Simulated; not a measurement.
Reactions of BClH4N2 (`NB(N)Cl`).

Program: an electronic-structure code. Geometries: PBE0-D4/def2-TZVP. ΔE: electronic, gas phase. CBS: MP2 limit from def2 TZ/QZ plus the TZ coupled-cluster correction, frozen cores. This one scheme is used for every species, atoms too. Open shells (•) are unrestricted, without spin–orbit coupling. Spin–orbit coupling would lower the free atoms: a little for B, Cl. def2 core potentials past Kr. For Br, Hf, Sn outer-core shells are correlated without core-valence functions, so the limit isn't a true one: a few kJ/mol of doubt a bond, and 10 to 20 or more in all where bonds break to atoms. Scalar relativity is left out up to krypton. One conformer a species, not always the lowest.

```tsv
reaction	MP2/CBS(def2) (eV)
`NB(N)Cl` → `N[B]N`• + Cl•	5.71
`NB(N)Cl` + H₂O → `NB(N)O` + HCl	-0.04
`NB(N)Cl` + `OBOCF` → `NB(O)Cl` + `NBOCF`	-0.09
`NB(N)Cl` + `BO[SiH3]` → `NBCl` + `NBO[SiH3]`	-0.41
`NB(N)Cl` + `CO[SiH](N)Cl` → `COB(N)N` + `N[SiH](Cl)Cl`	-0.05
`NB(N)Cl` + `CC(C)[O][Sn][SH]` → `CC(C)OB(N)N` + `[SH][Sn][Cl]`	-0.77
`NB(N)Cl` + `[F][Hf]([F])([F])[Br]` → `NB(Cl)Br` + `[NH2][Hf]([F])([F])[F]`	1.13
`NB(N)Cl` + `FC[SiH](S)Cl` → `NB(Cl)CF` + `N[SiH](S)Cl`	0.11
`NB(N)Cl` → B• + Cl• + 4 H• + 2 N•	31.86
`NB(N)Cl` + `[SiH3]OB(Cl)Br` → `NB(N)O[SiH3]` + `ClB(Cl)Br`	0.40
```

Q: Give the CCSD(T)/CBS values in the same order. (Estimate.)

A: the program gave: 5.50, -0.10, -0.10, -0.42, -0.06, -0.81, 1.15, 0.12, 31.17, 0.40 eV.

Largest T1 diagnostic: 0.016, for `CC(C)[O][Sn][SH]`.

Wall times of runs on species here (2 to 18 atoms): PBE0-D4/def2-TZVP relaxation (26 runs), 0.65 to 87 s each on 2 to 4 threads, plus one NVIDIA H100 GPU for 2 of the runs; PBE0-D4/def2-TZVP vibrational analysis (22 runs), 0.8 s to 2.9 min each on 2 to 4 threads. They ran on various AMD EPYC and Arm Neoverse processors (where recorded). Some hosts and some GPUs were shared, so the times are rough. The program was a development build.
